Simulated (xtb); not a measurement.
xtb input (GFN1-xTB):

```bash
xtb mol.xyz --gfn 1 --sp --chrg -1 --uhf 1
```
mol.xyz:
```
2

Cs    -0.00000000    -0.00000000    -0.35080573
F      0.00000000     0.00000000     2.14381277
```

Output:

```
-----------------------------------------------------------
     |                   =====================                   |
     |                           x T B                           |
     |                   =====================                   |
     |                         S. Grimme                         |
     |          Mulliken Center for Theoretical Chemistry        |
     |                    University of Bonn                     |
      -----------------------------------------------------------

   xtb is free software: you can redistribute it and/or modify it under
   the terms of the GNU Lesser General Public License as published by
   the Free Software Foundation, either version 3 of the License, or
   (at your option) any later version.

   xtb is distributed in the hope that it will be useful,
   but WITHOUT ANY WARRANTY; without even the implied warranty of
   MERCHANTABILITY or FITNESS FOR A PARTICULAR PURPOSE.  See the
   GNU Lesser General Public License for more details.

   Cite this work as:
   * C. Bannwarth, E. Caldeweyher, S. Ehlert, A. Hansen, P. Pracht,
     J. Seibert, S. Spicher, S. Grimme, WIREs Comput. Mol. Sci., 2020, 11,
     e01493. DOI: 10.1002/wcms.1493

   for GFN2-xTB:
   * C. Bannwarth, S. Ehlert and S. Grimme., J. Chem. Theory Comput., 2019,
     15, 1652-1671. DOI: 10.1021/acs.jctc.8b01176
   for GFN1-xTB:
   * S. Grimme, C. Bannwarth, P. Shushkov, J. Chem. Theory Comput., 2017,
     13, 1989-2009. DOI: 10.1021/acs.jctc.7b00118
   for GFN0-xTB:
   * P. Pracht, E. Caldeweyher, S. Ehlert, S. Grimme, ChemRxiv, 2019, preprint.
     DOI: 10.26434/chemrxiv.8326202.v1
   for GFN-FF:
   * S. Spicher and S. Grimme, Angew. Chem. Int. Ed., 2020, 59, 15665-15673.
     DOI: 10.1002/anie.202004239

   for ALPB and GBSA implicit solvation:
   * S. Ehlert, M. Stahn, S. Spicher, S. Grimme, J. Chem. Theory Comput.,
     2021, 17, 4250-4261. DOI: 10.1021/acs.jctc.1c00471

   for ddCOSMO and CPCM-X implicit solvation:
   * M. Stahn, S. Ehlert, S. Grimme, J. Phys. Chem. A,
     2023, XX, XXXX-XXXX. DOI: 10.1021/acs.jpca.3c04382

   for DFT-D4:
   * E. Caldeweyher, C. Bannwarth and S. Grimme, J. Chem. Phys., 2017,
     147, 034112. DOI: 10.1063/1.4993215
   * E. Caldeweyher, S. Ehlert, A. Hansen, H. Neugebauer, S. Spicher,
     C. Bannwarth and S. Grimme, J. Chem. Phys., 2019, 150, 154122.
     DOI: 10.1063/1.5090222
   * E. Caldeweyher, J.-M. Mewes, S. Ehlert and S. Grimme, Phys. Chem. Chem. Phys.
     2020, 22, 8499-8512. DOI: 10.1039/D0CP00502A

   for sTDA-xTB:
   * S. Grimme and C. Bannwarth, J. Chem. Phys., 2016, 145, 054103.
     DOI: 10.1063/1.4959605

   in the mass-spec context:
   * V. Asgeirsson, C. Bauer and S. Grimme, Chem. Sci., 2017, 8, 4879.
     DOI: 10.1039/c7sc00601b
   * J. Koopman and S. Grimme, ACS Omega 2019, 4, 12, 15120-15133.
     DOI: 10.1021/acsomega.9b02011

   for metadynamics refer to:
   * S. Grimme, J. Chem. Theory Comput., 2019, 155, 2847-2862
     DOI: 10.1021/acs.jctc.9b00143

   for SPH calculations refer to:
   * S. Spicher and S. Grimme, J. Chem. Theory Comput., 2021, 17, 1701-1714
     DOI: 10.1021/acs.jctc.0c01306

   for ONIOM refer to:
   * C. Plett, A. Katbashev, S. Ehlert, S. Grimme, M. Bursch,
     Phys. Chem. Chem. Phys., 2023, 25, 17860-17868. DOI: 10.1039/D3CP02178E

   for DIPRO refer to:
   * J. Kohn, N. Gildemeister, S. Grimme, D. Fazzi, A. Hansen,
     J. Chem. Phys., 2023, just accepted.

   for PTB refer to:
   * S. Grimme, M. Mueller, A. Hansen, J. Chem. Phys., 2023, 158, 124111.
     DOI: 10.1063/5.0137838

   with help from (in alphabetical order)
   P. Atkinson, C. Bannwarth, F. Bohle, G. Brandenburg, E. Caldeweyher
   M. Checinski, S. Dohm, S. Ehlert, S. Ehrlich, I. Gerasimov, C. Hölzer
   A. Katbashev, J. Kohn, J. Koopman, C. Lavigne, S. Lehtola, F. März, M. Müller,
   F. Musil, H. Neugebauer, J. Pisarek, C. Plett, P. Pracht, F. Pultar,
   J. Seibert, P. Shushkov, S. Spicher, M. Stahn, M. Steiner, T. Strunk,
   J. Stückrath, T. Rose, and J. Unsleber

   ID    Z sym.   atoms
    1   55 Cs     1
    2    9 F      2

           -------------------------------------------------
          |                Calculation Setup                |
           -------------------------------------------------

           -------------------------------------------------
          |                 G F N 1 - x T B                 |
           -------------------------------------------------

        Reference                      10.1021/acs.jctc.7b00118
      * Hamiltonian:
        H0-scaling (s, p, d)           1.850000    2.250000    2.000000
        zeta-weighting                 0.000000
      * Dispersion:
        s8                             2.400000
        a1                             0.630000
        a2                             5.000000
        s9                             0.000000
      * Repulsion:
        kExp                           1.500000
        rExp                           1.000000
      * Coulomb:
        alpha                          2.000000
        third order                    atomic
        anisotropic                    false
      * Halogen bond correction:
        rad-scale                      1.300000
        damping                        0.440000

          ...................................................
          :                      SETUP                      :
          :.................................................:
          :  # basis functions                   8          :
          :  # atomic orbitals                   8          :
          :  # shells                            4          :
          :  # electrons                         9          :
          :  # halogen bonds                     0          :
          :  max. iterations                   250          :
          :  Hamiltonian                  GFN1-xTB          :
          :  restarted?                      false          :
          :  GBSA solvation                  false          :
          :  PC potential                    false          :
          :  electronic temp.          300.0000000     K    :
          :  accuracy                    1.0000000          :
          :  -> integral cutoff          0.2500000E+02      :
          :  -> integral neglect         0.1000000E-07      :
          :  -> SCF convergence          0.1000000E-05 Eh   :
          :  -> wf. convergence          0.2000000E-04 e    :
          :  Broyden damping             0.4000000          :
          :  net charge                         -1          :
          :  unpaired electrons                  1          :
          ...................................................

 iter      E             dE          RMSdq      gap      omega  full diag
   1      1.0691318  0.106913E+01  0.561E+01    0.95       0.0  T
   2     -5.5538480 -0.662298E+01  0.223E+01    3.91       1.0  T
   3     -5.5674374 -0.135894E-01  0.158E+01    2.88       1.0  T
   4     -2.5510282  0.301641E+01  0.387E+01    0.42       1.0  T
   5     -5.6108601 -0.305983E+01  0.327E+00    0.92       1.0  T
   6     -5.5960657  0.147943E-01  0.621E+00    1.59       1.0  T
   7     -5.5865265  0.953924E-02  0.867E+00    1.92       1.0  T
   8     -5.5987732 -0.122467E-01  0.609E+00    1.55       1.0  T
   9     -5.6071606 -0.838746E-02  0.441E+00    1.35       1.0  T
  10     -5.6080093 -0.848709E-03  0.422E+00    1.33       1.0  T
  11     -5.6119791 -0.396981E-02  0.333E+00    1.26       1.0  T
  12     -5.6208362 -0.885709E-02  0.669E-01    1.08       1.0  T
  13     -5.6211566 -0.320341E-03  0.279E-01    1.07       1.0  T
  14     -5.6212500 -0.934649E-04  0.407E-02    1.06       1.7  T
  15     -5.6212482  0.185172E-05  0.509E-02    1.07       1.4  T
  16     -5.6212509 -0.270259E-05  0.164E-02    1.06       4.3  T
  17     -5.6212512 -0.296005E-06  0.195E-03    1.06      36.2  T
  18     -5.6212512 -0.440807E-08  0.422E-05    1.06    1673.9  T
  19     -5.6212512 -0.152145E-11  0.153E-06    1.06   46196.0  T

   *** convergence criteria satisfied after 19 iterations ***

         #    Occupation            Energy/Eh            Energy/eV
      -------------------------------------------------------------
         1        2.0000           -0.4983752             -13.5615
         2        2.0000           -0.2254685              -6.1353
         3        2.0000           -0.2254685              -6.1353
         4        2.0000           -0.2211443              -6.0176
         5        1.0000           -0.1558927              -4.2421 (HOMO)
         6                         -0.1167834              -3.1778 (LUMO)
         7                         -0.1167834              -3.1778
         8                         -0.0673896              -1.8338
      -------------------------------------------------------------
                  HL-Gap            0.0391093 Eh            1.0642 eV
             Fermi-level           -0.1625929 Eh           -4.4244 eV

 SCC (total)                   0 d,  0 h,  0 min,  0.001 sec
 SCC setup                      ...        0 min,  0.000 sec (  7.145%)
 Dispersion                     ...        0 min,  0.000 sec (  1.908%)
 classical contributions        ...        0 min,  0.000 sec (  1.359%)
 integral evaluation            ...        0 min,  0.000 sec ( 12.736%)
 iterations                     ...        0 min,  0.001 sec ( 61.789%)
 molecular gradient             ...        0 min,  0.000 sec ( 10.739%)
 printout                       ...        0 min,  0.000 sec (  3.160%)

         :::::::::::::::::::::::::::::::::::::::::::::::::::::
         ::                     SUMMARY                     ::
         :::::::::::::::::::::::::::::::::::::::::::::::::::::
         :: total energy              -5.620940324893 Eh    ::
         :: gradient norm              0.003647683496 Eh/a0 ::
         :: HOMO-LUMO gap              1.064217552912 eV    ::
         ::.................................................::
         :: SCC energy                -5.621251185807 Eh    ::
         :: -> electrostatic           0.144068701480 Eh    ::
         :: repulsion energy           0.000417498953 Eh    ::
         :: dispersion energy         -0.000106638040 Eh    ::
         :: halogen bond corr.         0.000000000000 Eh    ::
         :: add. restraining           0.000000000000 Eh    ::
         :: total charge              -1.000000000066 e     ::
         :::::::::::::::::::::::::::::::::::::::::::::::::::::

           -------------------------------------------------
          |                Property Printout                |
           -------------------------------------------------

    * Orbital Energies and Occupations

         #    Occupation            Energy/Eh            Energy/eV
      -------------------------------------------------------------
         1        2.0000           -0.4983752             -13.5615
         2        2.0000           -0.2254685              -6.1353
         3        2.0000           -0.2254685              -6.1353
         4        2.0000           -0.2211443              -6.0176
         5        1.0000           -0.1558927              -4.2421 (HOMO)
         6                         -0.1167834              -3.1778 (LUMO)
         7                         -0.1167834              -3.1778
         8                         -0.0673896              -1.8338
      -------------------------------------------------------------
                  HL-Gap            0.0391093 Eh            1.0642 eV
             Fermi-level           -0.1625929 Eh           -4.4244 eV

  Mulliken/CM5 charges         n(s)   n(p)   n(d)
     1Cs   -0.34729 -0.11668   0.955  0.392  0.000
     2F    -0.65271 -0.88332   1.863  5.790  0.000

Wiberg/Mayer (AO) data.
largest (>0.10) Wiberg bond orders for each atom

 ---------------------------------------------------------------------------
Note: The following floating-point exceptions are signalling: IEEE_UNDERFLOW_FLAG IEEE_DENORMAL
normal termination of xtb
     #   Z sym  total        # sym  WBO       # sym  WBO       # sym  WBO
 ---------------------------------------------------------------------------
     1  55 Cs   0.654 --     2 F    0.654
     2   9 F    0.654 --     1 Cs   0.654
 ---------------------------------------------------------------------------

Topologies differ in total number of bonds
Writing topology from bond orders to xtbtopo.mol

 dipole moment from electron density (au)
     X       Y       Z
  -0.0000   0.0000  -1.2121  total (Debye):    3.081

           -------------------------------------------------
          | TOTAL ENERGY               -5.620940324893 Eh   |
          | GRADIENT NORM               0.003647683496 Eh/α |
          | HOMO-LUMO GAP               1.064217552912 eV   |
           -------------------------------------------------

------------------------------------------------------------------------
------------------------------------------------------------------------
 total:
 SCF:
```
